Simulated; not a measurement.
Relaxation path of [GaH3]+ (intended: bonds Ga1–H2, Ga1–H3, Ga1–H4) (every atom displaced at random, sigma 0.20 A). Level of theory: Hartree-Fock/def2-TZVP, unrestricted.

```xyz
4

Ga     0.0674     0.0695     0.0548
H      0.8137    -0.2252     1.3139
H     -0.5646     1.1483    -0.0329
H     -0.3165    -0.9926    -1.3358
```
Charge +1, spin multiplicity 2.

Energy above the end point at the optimiser's evaluations (trial steps that it rejected included):

| evaluation | kcal/mol |
|---|---|
| 1 | 50.38 |
| 2 | 15.44 |
| 3 | 2.98 |
| 4 | 1.00 |
| 5 | 0.45 |
| 6 | 0.06 |
| 7 | 0.01 |
| 8 | 0.00 |
| 9 | 0.00 |

Distances along the way (Å):

| evaluation | Ga1–H4 |
|---|---|
| 1 | 1.79 |
| 2 | 1.93 |
| 4 | 2.22 |
| 5 | 2.35 |
| 7 | 2.39 |
| 9 | 2.44 |

Outcome: it ends as a complex of GaH2 + H (closest contact Ga1···H4 2.4 Å, total charge +1); minimum (C2v). Which piece holds the charge and spin is not read from the run. <S²> = 0.75.
